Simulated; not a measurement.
Q: Name a neutral molecule of B, C, Si and H with LUMO energy (PBE/def2-TZVPP) between -3.35 and -3.05 eV and LUMO energy (PBE0/def2-TZVPP) between -2.40 and -2.10 eV (PBE0-D4/def2-TZVP geometry).

A: `B[SiH](C)CC` (-3.16 eV, -2.17 eV); `B[SiH2]C` (-3.32 eV, -2.31 eV); `B[SiH](C)C` (-3.17 eV, -2.17 eV); `CB[SiH2]BC` (-3.16 eV, -2.25 eV); `BC(=C)[SiH2]C` (-3.19 eV, -2.19 eV); `B[SiH](C)[SiH3]` (-3.28 eV, -2.35 eV). Other molecules can fit too; these were computed, each in one conformer that needn't be the lowest.

Wall times of runs on species here: PBE0-D4/def2-TZVP vibrational analysis (3 runs), 82 s to 5.9 min each. They ran on 2 to 4 threads of Arm Neoverse V1 or Arm Neoverse V2 (where recorded). Some shared hosts; development build.
